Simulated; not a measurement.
The einsteinium ion Es56+, configuration [Kr] 4d7 (the NIST ground configuration).

All-electron calculation, scalar-relativistic Kohn-Sham, LB94 model potential, spin-polarised, spherical densities, finite nucleus; open shells are filled with parallel spins first (spin-orbit coupling, left out, can overturn this in heavy ions); Fermi nuclear charge, rms radius 5.85 fm (estimated from 0.836 A^(1/3) + 0.57 fm). Program: a radial shooting solver on a logarithmic mesh with Libxc functionals.

Energy parts (hartree):
kinetic: 38749.4354
electron-nucleus: -75867.9100
Hartree: 6101.6512
(The LB94 potential has no energy functional, so no total or exchange-correlation energy is given.)

Orbitals (lengths in bohr, moments of r in powers of bohr; r(90%) holds 90 % of the orbital's charge):
orbital	occ.	eigenvalue (hartree)	r(90%)	<r^2>	<r^4>	<1/r>
1s down	1	-5234.595	0.0228	0.0002107	1.304e-07	141.0
1s up	1	-5234.588	0.0228	0.0002107	1.304e-07	141.0
2s up	1	-1098.255	0.0801	0.003113	0.00001714	33.31
2s down	1	-1098.206	0.0800	0.003113	0.00001713	33.31
2p up	3	-908.5437	0.0797	0.002904	0.00001691	26.61
2p down	3	-908.5017	0.0797	0.002904	0.00001690	26.61
3s up	1	-364.3045	0.192	0.01965	0.0005792	12.29
3s down	1	-364.2451	0.192	0.01966	0.0005797	12.28
3p up	3	-312.1524	0.203	0.02155	0.0007190	10.45
3p down	3	-312.1071	0.203	0.02156	0.0007193	10.44
3d up	5	-272.7522	0.191	0.01793	0.0005488	9.598
3d down	5	-272.6451	0.191	0.01794	0.0005494	9.594
4s up	1	-165.5136	0.378	0.07983	0.008886	5.789
4s down	1	-165.2789	0.378	0.07974	0.008872	5.798
4p up	3	-146.8626	0.404	0.09078	0.01161	5.089
4p down	3	-146.6037	0.404	0.09072	0.01160	5.094
4d up	5	-131.3226	0.411	0.09119	0.01213	4.709
4d down	2	-131.0809	0.411	0.09109	0.01211	4.716

The highest occupied level is 4d down at -3566.9 eV. The density falls to 0.001 e/bohr^3 at r = 0.80 bohr. The electron density at the nucleus is 1.257e+07 e/bohr^3 (large components only). Summed over all electrons, <r^2> = 1.714 bohr^2, which gives a Langevin (diamagnetic) susceptibility term of -1.36 x 10^-6 cm^3/mol.

Cost: the run behind this took 0.23 s of wall time on one thread (processor not recorded).
